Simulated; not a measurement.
CH8AlBOSi can be A, `CB(O)[SiH2][AlH2]`, or B, `CO[SiH2][BH][AlH2]`.

Isolated molecules relaxed with PBE0-D4/def2-TZVP; ΔE leaves out vibrations. CCSD(T)/CBS is the MP2 limit (def2-TZVPP, def2-QZVPP) plus CCSD(T) − MP2 in def2-TZVPP, frozen cores. Functionals use def2-TZVPP. B3LYP here is the variant with VWN-RPA as its local correlation; programs differ in this. One conformer a species, not always the lowest.

(1) Which is lower in electronic energy at CCSD(T)/CBS, and by how much? (An estimate is asked.)

(2) Give E(B) − E(A) in kcal/mol with B3LYP-D4, MP2/def2-TZVPP, ωB97M-V, B3LYP, HF/def2-TZVPP, PBE0-D4, r2SCAN-D4. (An estimate is asked.)

Largest T1 diagnostic: 0.014.

Results:

(1) The calculation gave: A, by 46.2 kcal/mol.

(2) The calculation gave: B3LYP-D4 45.6, MP2/def2-TZVPP 47.7, ωB97M-V 46.2, B3LYP 45.3, HF/def2-TZVPP 38.7, PBE0-D4 49.3, r2SCAN-D4 48.4. None reverses the order clearly.

From PBE to PBE0 (25 % exact exchange), in def2-TZVPP and without D4, E(B) − E(A) moves by −1.0 kcal/mol. In def2-TZVPP, CCSD(T) changes the Hartree–Fock value by +7.7 kcal/mol (the triples alone add +1.3 kcal/mol) and MP2 changes it by +9.0 kcal/mol.

Wall times of runs on species here (13 atoms): PBE0-D4/def2-TZVPP single point (2 runs), 3.6 to 3.7 s each; B97M-V/def2-TZVPP single point, 12 s; MP2/def2-QZVPP single point (2 runs), 29 to 30 s each; PBE0-D4/def2-TZVP vibrational analysis, 3.4 min. They ran on 4 threads of Arm Neoverse V1. The hosts were shared, and the program was a development build.
